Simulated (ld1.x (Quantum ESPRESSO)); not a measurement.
PBE RRKJ dataset for antimony (Sb), scalar-relativistic all-electron reference.

```
Element                 : Sb
Generator               : ld1.x (Quantum ESPRESSO) 7.5
Type                    : norm-conserving RRKJ (Kleinman–Bylander form)
Functional              : PBE
Relativity              : scalar-relativistic
Frozen core             : [Kr] 4d10
Valence charge          : 5
Reference configuration : 5s2 5p2 (charge +1)
Partial waves           : 5s (bound): rc 1.60 bohr; 5d channel at 0.15 Ry: rc 2.70 bohr; 5p (bound): rc 2.45 bohr
Local potential         : the p channel
Core correction         : a·sin(br)/r model core, default radius (core density twice the valence density)
rho0                    : 0.005
```

All-electron outer shells of the reference configuration (PBE, scalar-relativistic, ld1.x):

```
shell  level (eV)  outermost node (bohr)  outermost maximum (bohr)
   5s      -20.64                   0.95                      1.88
   5p      -11.99                   1.04                      2.24
```

Question: Does the generator finish with these settings?

Answer: No. ld1.x (Quantum ESPRESSO) 7.5 stopped with "compute_chi: n is too large": the Bessel-function wave could not be built (negative determinant in compute_phi), and the routine for χ then failed on it.

Timing: the calculation behind this lasted 0.13 s of wall time on one thread (processor not recorded).
